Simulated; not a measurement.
Input:
A basis named .json is the Basis Set Exchange file of that set.

Input:
```yaml
crystal:
  periodic: [false, false, false]
  atoms:
    - {symbol: Ga, position_ang: [0.00000000, 0.00000000, 0.00000000]}
    - {symbol: I, position_ang: [0.00000000, 0.00000000, 2.38685459]}
    - {symbol: I, position_ang: [-0.00000000, -0.00000000, -2.38685459]}
basis:
  gaussian:
    orbitals: def2-QZVPPD.json
    fitting: {mean_field: def2-universal-jkfit, correlation: def2-QZVPPD-RIFIT.json}
total_charge: 1
magnetization: {spin_polarized: false}
correlation: {method: mp2, electrons: outside_noble_gas}
```

Q: Which total energy does the run end on?

A: -2516.81363 Eh (RI-MP2/def2-QZVPPD). The basis has 277 functions.
